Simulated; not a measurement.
An input meant for Ge(GeH3)2H2 (Ge₃H₈) (charge 0, singlet).

```yaml
crystal:
  periodic: [false, false, false]
  atoms:
    - {symbol: Ge, position_ang: [-0.814592, 0.016554, -0.578301]}
    - {symbol: Ge, position_ang: [-0.851226, -0.019729, 1.838278]}
    - {symbol: H, position_ang: [-0.194274, -1.309054, 2.358162]}
    - {symbol: H, position_ang: [-2.292734, 0.045209, 2.367861]}
    - {symbol: H, position_ang: [-0.069191, 1.181034, 2.394988]}
    - {symbol: Ge, position_ang: [1.454961, 0.005373, -1.409809]}
    - {symbol: H, position_ang: [2.176259, -1.276855, -0.963076]}
    - {symbol: H, position_ang: [2.225238, 1.213637, -0.853085]}
    - {symbol: H, position_ang: [1.478895, 0.073001, -2.945091]}
    - {symbol: H, position_ang: [-1.540148, 1.277673, -1.083933]}
    - {symbol: H, position_ang: [-1.573199, -1.206842, -1.125983]}
basis:
  gaussian: {orbitals: def2-mTZVPP, fitting: {mean_field: cc-pVTZ-jkfit}}
hamiltonian: {xc: {name: TPSS}}
scf: {omitted_lower_state_checks: [starts]}
```

```sh
$ dft run in.yaml --threads 4 --pin off --events-out ev --progress --plain --max-ram 3916MiB
```

Output, abridged:

```
Error: YAML parse error: error: line 17 column 19: hamiltonian.xc: no functional is named "TPSS"; the names, which are not case-sensitive, are SVWN5, SPW92, PBE, PBE0, PBEsol, revPBE, revPBE0, RPBE, rPW86-PBE, HSE06, wPBEh, LC-wPBE, HISS, HF, BLYP, B3LYP, B3LYP5, BHLYP, CAM-B3LYP, r2SCAN, r2SCANh, r2SCAN0, r2SCAN50, B97, wB97, wB97X, wB97X-V, B97M-V, wB97M-V, B2PLYP, B2GP-PLYP, PBE0-DH, PBE-QIDH
15 | basis:
16 |   gaussian: {orbitals: def2-mTZVPP, fitting: {mean_field: cc-pVTZ-jkfit}}
17 | hamiltonian: {xc: {name: TPSS}}
18 | scf: {omitted_lower_state_checks: [starts]}
```

In this input the method's name isn't one that the program takes here. The input was rejected before any iteration.

Run time: the run behind this (11 atoms in its input) lasted 0.05 s of wall time on 4 threads of Arm Neoverse V1. The host was shared, so the time is rough. The program was a development build.
